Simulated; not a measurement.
Reactions of CH4BNSi (`B[SiH2]C#N`).

Isolated molecules relaxed with PBE0-D4/def2-TZVP; ΔE leaves out vibrations. CBS: MP2 limit from def2 TZ/QZ plus the TZ coupled-cluster correction, frozen cores. This one scheme is used for every species. DFT in def2-TZVPP. B3LYP here is the variant with VWN-RPA as its local correlation; programs differ in this. For Br, Se outer-core shells are correlated without core-valence functions, which leaves a few kJ/mol of doubt a bond. Scalar relativity is left out up to krypton. One conformer a species, not always the lowest. Close contacts that the SMILES don't draw, and that count in the energies: Cl···B 2.15 Å in `BC(F)Cl`; Cl···B 2.18 Å in `B[SiH](N)Cl`.

| reaction | B3LYP-D4 (eV) | ωB97X-V (eV) | PBE0-D4 (eV) | CCSD(T)/CBS(def2) (eV) |
| --- | --- | --- | --- | --- |
| `B[SiH2]C#N` + `[SiH3][SiH2][SeH]` → `B[Se][SiH2][SiH3]` + `N#C[SiH3]` | -1.11 | -1.06 | -1.10 | -1.15 |
| `B[SiH2]C#N` + `CO[SiH](C)C` → `B[SiH](C)C` + `CO[SiH2]C#N` | 0.15 | 0.16 | 0.16 | 0.14 |
| `B[SiH2]C#N` + `N[SiH2]F` → `B[SiH2]N[SiH2]F` + `C#N` | 0.00 | -0.03 | -0.02 | -0.03 |
| `B[SiH2]C#N` + `C#CB(C)C` → `C#C[SiH2]C#N` + `BB(C)C` | 0.21 | 0.21 | 0.24 | 0.19 |
| `B[SiH2]C#N` + CH₄ → `B[SiH2]C` + `C#N` | 0.58 | 0.55 | 0.54 | 0.55 |
| `B[SiH2]C#N` + `C=C(S)Cl` → `BSC(=C)Cl` + `N#C[SiH3]` | -1.25 | -1.19 | -1.24 | -1.24 |
| `B[SiH2]C#N` + `FCC(F)Cl` → `N#C[SiH2]CF` + `BC(F)Cl` | -0.32 | -0.22 | -0.32 | -0.26 |
| `B[SiH2]C#N` + `CBr` → `B[SiH2]Br` + `CC#N` | -1.06 | -1.08 | -1.15 | -1.06 |
| `B[SiH2]C#N` + `N[SiH](Cl)N[SiH3]` → `N#C[SiH2]N[SiH3]` + `B[SiH](N)Cl` | 0.25 | 0.28 | 0.15 | 0.28 |
| `B[SiH2]C#N` + `B[SiH](F)CC` → `CC[SiH2]C#N` + `B[SiH](B)F` | -0.05 | -0.03 | -0.06 | -0.03 |

Largest T1 diagnostic: 0.014, for `C#N`.

Wall times of runs on species here (3 to 15 atoms): PBE0-D4/def2-TZVPP single point (29 runs), 0.25 to 19 s each; wB97X-V/def2-TZVPP single point (29 runs), 0.75 to 43 s each; PBE0-D4/def2-TZVP relaxation (29 runs), 0.85 s to 2.3 min each; PBE0-D4/def2-TZVP vibrational analysis (26 runs), 1.7 s to 7 min each. They ran on 2 to 4 threads of various AMD EPYC, Arm Neoverse and Intel Xeon processors (where recorded). Some hosts were shared, and the program was a development build.
